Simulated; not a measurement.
Reactions of C3H6ClFSi (`C=C(CCl)[SiH2]F`).

Calculated with an electronic-structure code (gas phase, PBE0-D4/def2-TZVP geometries, no zero-point term in ΔE). CCSD(T)/CBS adds triple-zeta CCSD(T) − MP2 to the extrapolated MP2 energy (def2 sets, frozen cores). This one scheme is used for every species. Functionals use def2-TZVPP. For Ga, Ge, Se outer-core shells are correlated without core-valence functions, which leaves a few kJ/mol of doubt a bond. Scalar relativity is left out up to krypton. One conformer a species, not always the lowest.

```tsv
reaction	CCSD(T)/CBS(def2) (kJ/mol)
`C=C(CCl)[SiH2]F` + `FC[SiH3]` → `F[SiH2]C(F)[SiH3]` + `C=CCCl`	13
`C=C(CCl)[SiH2]F` + H₂ → `C=CCCl` + `F[SiH3]`	-14
`C=C(CCl)[SiH2]F` + `NC[SiH3]` → `F[SiH2]NC[SiH3]` + `C=CCCl`	?
`C=C(CCl)[SiH2]F` + `[BH2][GeH2][OH]` → `[BH2][GeH2][O][SiH2]F` + `C=CCCl`	?
`C=C(CCl)[SiH2]F` + `B[SeH]` → `B[Se][SiH2]F` + `C=CCCl`	-56
`C=C(CCl)[SiH2]F` + `[OH][GaH][SH]` → `[OH][Ga]([SH])[SiH2]F` + `C=CCCl`	-3
`C=C(CCl)[SiH2]F` + `CN[SiH](O)O` → `CN([SiH2]F)[SiH](O)O` + `C=CCCl`	-72
```

(1) Fill in the missing values. (Best estimate.)

Largest T1 diagnostic: 0.014, for `[OH][GaH][SH]`.

Results:

(1) The calculation gave: `C=C(CCl)[SiH2]F` + `NC[SiH3]` → `F[SiH2]NC[SiH3]` + `C=CCCl`: -65.9 kJ/mol; `C=C(CCl)[SiH2]F` + `[BH2][GeH2][OH]` → `[BH2][GeH2][O][SiH2]F` + `C=CCCl`: -125.4 kJ/mol.

Wall-clock times of runs on species here: PBE0-D4/def2-TZVP vibrational analysis (9 runs), 0.15 s to 2.2 min each. They ran on 2 to 4 threads of Arm Neoverse V1 or Arm Neoverse V2 (where recorded). Some shared hosts; development build.
